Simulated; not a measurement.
A set of 12 reactions (ligand exchange), with CCSD(T)/CBS values in kJ/mol:

```json
{"reaction": "`O[SiH](O)[NH][GeH3]` + `[OH][GeH3]` → `O[SiH](O)[O][GeH3]` + `[NH2][GeH3]`", "ΔE": "-52.3"}
{"reaction": "`CC(C)(C)O[Si]O` + `CNC` → `CN(C)[Si]O` + `CC(C)(C)O`", "ΔE": "36.2"}
{"reaction": "`[F][Sn][O][SiH3]` + `O[SiH3]` → `[SiH3][O][Sn][O][SiH3]` + H–F", "ΔE": "14.2"}
{"reaction": "`FBOC[SiH3]` + `OBCl` → `[SiH3]OBCl` + `COBF`", "ΔE": "-102.1"}
{"reaction": "`C=N[Si](O)(F)Cl` + CH₃NH₂ → `CN[Si](O)(F)Cl` + `C=N`", "ΔE": "-24.1"}
{"reaction": "`BN[Si](C)(O)F` + H–F → `C[Si](O)(F)F` + `BN`", "ΔE": "-98.9"}
{"reaction": "`[SiH3][N]([SiH3])[InH2]` + CH₃NH₂ → `C[NH][InH2]` + `[SiH3]N[SiH3]`", "ΔE": "25.7"}
{"reaction": "`SB[O][AlH][Cl]` + CH₃NH₂ → `C[NH][AlH][Cl]` + `OBS`", "ΔE": "46.7"}
{"reaction": "`[CH3][SnH2][BH][SiH3]` + `[SH][GeH3]` → `[SiH3][S][GeH3]` + `[BH2][SnH2][CH3]`", "ΔE": "-68.8"}
{"reaction": "`BCB(C)C` + HCl → `BCB(C)Cl` + CH₄", "ΔE": "-101.3"}
{"reaction": "`N[SiH](F)CCl` + `N[SiH](O)F` → `N[Si@@H](F)O[Si@@H](N)F` + `CCl`", "ΔE": "-136.5"}
{"reaction": "`[SiH3][SiH]1CSS1` + H₂Se → `[SiH3][SeH]` + `C1[SiH2]SS1`", "ΔE": "-56.0"}
```

Program: an electronic-structure code. Geometries: PBE0-D4/def2-TZVP. ΔE: electronic, gas phase. CBS: MP2 limit from def2 TZ/QZ plus the TZ coupled-cluster correction, frozen cores. This one scheme is used for every species. DFT in def2-TZVPP. B3LYP here is the variant with VWN-RPA as its local correlation; programs differ in this. def2 core potentials past Kr. For Ge, In, Se, Sn outer-core shells are correlated without core-valence functions, which leaves a few kJ/mol of doubt a bond. Scalar relativity is left out up to krypton. Each species was taken in one conformer, which may not be the lowest. Close contacts that the SMILES don't draw, and that count in the energies: S···Si 2.66 Å in `[SiH3][SiH]1CSS1`; S···Si 2.66 Å in `C1[SiH2]SS1`.

Task: Give the mean, mean absolute and largest difference (level minus CCSD(T)/CBS, kJ/mol) for: PBE-D4, B3LYP-D4, ωB97M-V, B2PLYP, PBE, PBE0, B3LYP, SCS-MP2/def2-TZVPP, CCSD/def2-TZVPP, HF/def2-QZVPP, MP2/def2-QZVPP, SCS-MP2/def2-QZVPP, MP2/CBS(def2), CCSD/CBS(def2). (Best estimate.)

Result: The calculation gave: 
| level | mean | mean absolute | largest |
| --- | --- | --- | --- |
| PBE-D4 | 4.2 | 8.0 | 16.3 |
| B3LYP-D4 | 0.1 | 3.3 | -7.7 |
| ωB97M-V | 0.2 | 3.1 | 10.0 |
| B2PLYP | -1.5 | 4.7 | 12.2 |
| PBE | 3.7 | 9.5 | 19.7 |
| PBE0 | 1.8 | 5.8 | 14.4 |
| B3LYP | -0.7 | 6.6 | 21.2 |
| SCS-MP2/def2-TZVPP | -2.6 | 3.3 | -7.2 |
| CCSD/def2-TZVPP | -0.8 | 2.1 | -4.4 |
| HF/def2-QZVPP | -5.8 | 14.3 | -26.5 |
| MP2/def2-QZVPP | -2.3 | 2.8 | -10.2 |
| SCS-MP2/def2-QZVPP | -2.6 | 3.7 | -8.5 |
| MP2/CBS(def2) | -2.1 | 3.2 | -11.1 |
| CCSD/CBS(def2) | -0.6 | 1.9 | -3.4 |

The largest T1 diagnostic in the set is 0.016, for `C[NH][InH2]` (customary mark 0.02).

CCSD(T)/CBS is a level of theory with its own doubt, and the functionals carry their triple-zeta basis error, so these figures describe this set and don't rank the functionals.

Wall-clock times of runs on species here (2 to 17 atoms): PBE-D4/def2-TZVPP single point (45 runs), 0.2 to 15 s each on 2 to 4 threads, plus one NVIDIA H100 GPU for 4 of the runs; B3LYP-D4/def2-TZVPP single point (45 runs), 0.25 to 28 s each on 2 to 4 threads, plus one NVIDIA H100 GPU for 4 of the runs; wB97M-V/def2-TZVPP single point (45 runs), 0.55 to 44 s each on 2 to 4 threads, plus one NVIDIA H100 GPU for 4 of the runs; CCSD(T)/def2-QZVPP single point (14 runs), 0.75 s to 4.8 min each on 2 to 4 threads, plus one NVIDIA H100 GPU for 5 of the runs; MP2/def2-QZVPP single point (31 runs), 3.4 to 50 s each on 2 to 4 threads, plus one NVIDIA H100 GPU for 6 of the runs; PBE0-D4/def2-TZVP vibrational analysis (31 runs), 1.2 s to 4.2 min each on 2 to 4 threads, plus one NVIDIA H100 GPU for one of the runs. They ran on various AMD EPYC, Arm Neoverse and Intel Xeon processors (where recorded). Some hosts and some GPUs were shared with other jobs. The program was a development build.
